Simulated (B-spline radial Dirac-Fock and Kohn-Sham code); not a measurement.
Core-hole lifetimes of No⁺

System: the No⁺ ion, configuration 1s2 2s2 2p6 3s2 3p6 3d10 4s2 4p6 4d10 4f14 5s2 5p6 5d10 5f14 6s2 6p6 7p1 (an excited configuration).

The run's input, task.json:

```json
{"items": [{
  "Z": 102,
  "q": 1,
  "cfg": [[1, 0, 2], [2, 0, 2], [2, 1, 6], [3, 0, 2], [3, 1, 6], [3, 2, 10], [4, 0, 2], [4, 1, 6], [4, 2, 10], [4, 3, 14], [5, 0, 2], [5, 1, 6], [5, 2, 10], [5, 3, 14], [6, 0, 2], [6, 1, 6], [7, 1, 1]],
  "A": 259,
  "rrms": 5.8989,
  "do": ["binding", "quiet", "decay"],
  "holes": ["K", "L1", "L2", "L3", "M1", "M2", "M3", "M4", "M5", "N1", "N2", "N3", "N4", "N5", "N6", "N7"]
}]}
```

Run with: `python xray_run.py task.json out`

Calculated with an atomic code on a B-spline grid, using independent-particle radiative and Coulomb Auger rates from relativistic LDA hole-state orbitals, with Dirac-Fock energies.

Partial widths are in eV. Coster-Kronig decay leaves a hole in the same principal shell; its rates are the weakest part of the model, often 1.5 to 2.5 times too large and more for N holes. Holes without an open Auger channel, or with an unreliable SCF state, are not listed.

```
      hole  radiative  Auger  Coster-Kronig  total  fluorescence yield  lifetime (fs)
    K (1s)        137   2.53              0    139               0.982        0.00473
   L1 (2s)       4.22   2.39           11.2   17.8               0.236         0.0369
L2 (2p1/2)       7.09   3.16           2.62   12.9               0.551         0.0512
L3 (2p3/2)       5.78   5.16              0   10.9               0.528         0.0601
   M1 (3s)      0.224   1.91           19.6   21.7              0.0103         0.0303
M2 (3p1/2)      0.230   1.99           14.8   17.0              0.0135         0.0387
M3 (3p3/2)      0.260   3.06           9.24   12.6              0.0207         0.0524
M4 (3d3/2)      0.366   4.26          0.520   5.14              0.0712          0.128
M5 (3d5/2)      0.333   4.61              0   4.94              0.0673          0.133
   N1 (4s)     0.0161  0.652           15.7   16.4            0.000980         0.0402
N2 (4p1/2)     0.0188  0.698           12.1   12.8             0.00147         0.0515
N3 (4p3/2)     0.0123  0.815           8.88   9.71             0.00127         0.0678
N4 (4d3/2)    0.00899  0.969           5.42   6.40             0.00141          0.103
N5 (4d5/2)    0.00701   1.11           5.95   7.06            0.000992         0.0932
N6 (4f5/2)   0.000306  0.999       0.000224   1.00            0.000306          0.658
N7 (4f7/2)   0.000268   1.06              0   1.06            0.000252          0.620
```
